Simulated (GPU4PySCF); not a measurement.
Si(Me)(OEt)3 (C₇H₁₈O₃Si), SMILES CCO[Si](C)(OCC)OCC. Geometry: r2SCAN-D4/def2-TZVP. The isomer is the one that the SMILES or the coordinates give; other isomers of the formula were not compared. Other conformers were not sampled.

Computed equilibrium geometry at r2SCAN-D4/def2-TZVP (GPU4PySCF confirms it by a frequency run) as bond lengths and angles (one conformer of several):
Atoms: C1 C2 O3 Si4 C5 O6 C7 C8 O9 C10 C11 H12 H13 H14 H15 H16 H17 H18 H19 H20 H21 H22 H23 H24 H25 H26 H27 H28 H29. Bonded distances (Å): C1–C2 1.511, C1–H12 1.092, C1–H13 1.093, C1–H14 1.092, C2–O3 1.426, C2–H15 1.099, C2–H16 1.096, O3–Si4 1.634, Si4–C5 1.849, Si4–O6 1.645, Si4–O9 1.634, C5–H17 1.093, C5–H18 1.092, C5–H19 1.093, O6–C7 1.425, C7–C8 1.512, C7–H20 1.099, C7–H21 1.098, C8–H22 1.093, C8–H23 1.092, C8–H24 1.092, O9–C10 1.429, C10–C11 1.511, C10–H25 1.098, C10–H26 1.096, C11–H27 1.092, C11–H28 1.093, C11–H29 1.092. Bond angles (°): C2–C1–H12 110.3, C2–C1–H13 110.4, C2–C1–H14 110.5, H12–C1–H13 108.6, H12–C1–H14 108.3, H13–C1–H14 108.6, C1–C2–O3 108.9, C1–C2–H15 110.2, C1–C2–H16 110.8, O3–C2–H15 109.6, O3–C2–H16 109.5, H15–C2–H16 107.7, C2–O3–Si4 124.7, O3–Si4–C5 113.7, O3–Si4–O6 105.3, O3–Si4–O9 107.9, C5–Si4–O6 111.7, C5–Si4–O9 106.7, O6–Si4–O9 111.7, Si4–C5–H17 111.2, Si4–C5–H18 110.6, Si4–C5–H19 111.2, H17–C5–H18 107.7, H17–C5–H19 107.8, H18–C5–H19 108.2, Si4–O6–C7 123.1, O6–C7–C8 109.1, O6–C7–H20 109.9, O6–C7–H21 109.6, C8–C7–H20 110.4, C8–C7–H21 110.3, H20–C7–H21 107.5, C7–C8–H22 110.5, C7–C8–H23 110.3, C7–C8–H24 110.4, H22–C8–H23 108.6, H22–C8–H24 108.6, H23–C8–H24 108.3, Si4–O9–C10 122.9, O9–C10–C11 108.9, O9–C10–H25 109.8, O9–C10–H26 109.1, C11–C10–H25 110.6, C11–C10–H26 110.8, H25–C10–H26 107.6, C10–C11–H27 110.4, C10–C11–H28 110.4, C10–C11–H29 110.6, H27–C11–H28 108.6, H27–C11–H29 108.3, H28–C11–H29 108.6.
